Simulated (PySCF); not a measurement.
C$_{2}$HCl$_{2}$ (SMILES Cl/[C]=C/Cl), doublet, at a GFN2-xTB geometry; MN15/cc-pVDZ (PySCF).

Starting point, a job that works:

PySCF was given this input:
```python
from pyscf import gto, scf, dft

mol = gto.M(
    atom='''
Cl    2.160048    0.000553    0.036451
C     0.535451   -0.221350    0.000507
C    -0.541119    0.508017    0.010437
Cl   -2.123265   -0.195544   -0.043340
H    -0.591308    1.594847    0.051443
''',
    basis='cc-pvdz',
    charge=0,
    spin=1,
    verbose=3,
)

mf = dft.UKS(mol)
mf.xc = 'mn15'
mf.kernel()
mf.analyze()
```

It converges to -996.78149 Eh.

Edit:
```diff
     spin=1,
+    max_memory=4,
 )
```

Q: Predict the outcome of the edited job.

A: max_memory was typed in GB, but PySCF reads MB. The program accepts it and gives the same energy as the correct input, -996.78149 Eh, so here the slip does no harm.

Edit:
```diff
 mf.xc = 'mn15'
+mf.disp = 'd3-bj'
 mf.kernel()
```

Q: Predict the outcome of the edited job.

A: The dispersion key is misspelt. The run stops with an error: `ValueError: Unknown dispersion version d3-bj.`.

Edit:
```diff
 mf.xc = 'mn15'
+mf.grids.level = 0
 mf.kernel()
```

Q: Predict the outcome of the edited job.

A: grids.level = 0 is too coarse. The run ends without an error, but with the wrong result: -996.72382 Eh against -996.78149 Eh for the correct input (36.19 kcal/mol). Signs: electrons on the grid 46.998 in place of 47.000.

Edit:
```diff
-mf = dft.UKS(mol)
+mf = dft.RKS(mol)
 mf.xc = 'mn15'
```

Q: What happens when this is run?

A: A restricted method was typed for an open shell. The run ends without an error, but with the result of another method (restricted open-shell): -996.77976 Eh against -996.78149 Eh for the correct input (1.09 kcal/mol). Signs: <S^2> 0.75 in place of 0.76.
